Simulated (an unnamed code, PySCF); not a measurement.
Constitutional and geometric isomers with formula C3H6S. Isolated molecules, 0 K electronic values unless said otherwise. One relaxed conformer stands for each flexible species; it need not be the lowest. Strings in code marks are SMILES.

Quantity: vertical ionisation energy (energy after one electron is removed minus that of the parent at the parent's geometry), in eV. The restricted reference of `CC(C)=S` and `CCC=S` is unstable towards unrestricted orbitals.

Level 1: frozen-core CCSD(T)/cc-pVTZ // PBE0-D3(BJ)/def2-TZVP (unnamed code)
Level 2: PBE-D3(BJ)/def2-TZVP // PBE0-D3(BJ)/def2-TZVP (PySCF)
Level 3: minus the HOMO energy of PBE-D3(BJ)/def2-TZVP // PBE0-D3(BJ)/def2-TZVP (PySCF)
Level 4: HF/cc-pVTZ // PBE0-D3(BJ)/def2-TZVP (unnamed code)

| species | level 1 | level 2 | level 3 | level 4 |
|---|---|---|---|---|
| `C/C=C\S` (C–C–S–H torsion 0°) | ? | 8.31 | ? | 7.49 |
| `C=CCS` (C–C–C–S torsion -119°, C–C–S–H torsion 57°) | 9.22 | 8.81 | 5.63 | ? |
| `CC(C)=S` | 8.55 | ? | 5.03 | ? |
| `SC1CC1` (H–S–C–C torsion 37°) | 8.84 | 8.56 | 5.27 | 7.91 |
| `CCC=S` (C–C–C–S torsion 120°) | 8.75 | ? | 5.18 | 7.55 |
| `C/C=C/S` (C–C–S–H torsion 0°) | 8.49 | 8.19 | 5.14 | ? |
| `C1CSC1` | 8.61 | 8.42 | 5.04 | 7.52 |

Problem. Complete the blanks.

Solution. 
- `C/C=C\S` (C–C–S–H torsion 0°), level 1: 8.58
- `C/C=C\S` (C–C–S–H torsion 0°), level 3: 5.24
- `C=CCS` (C–C–C–S torsion -119°, C–C–S–H torsion 57°), level 4: 8.16
- `CC(C)=S`, level 2: 8.40
- `CC(C)=S`, level 4: 7.31
- `CCC=S` (C–C–C–S torsion 120°), level 2: 8.59
- `C/C=C/S` (C–C–S–H torsion 0°), level 4: 7.43
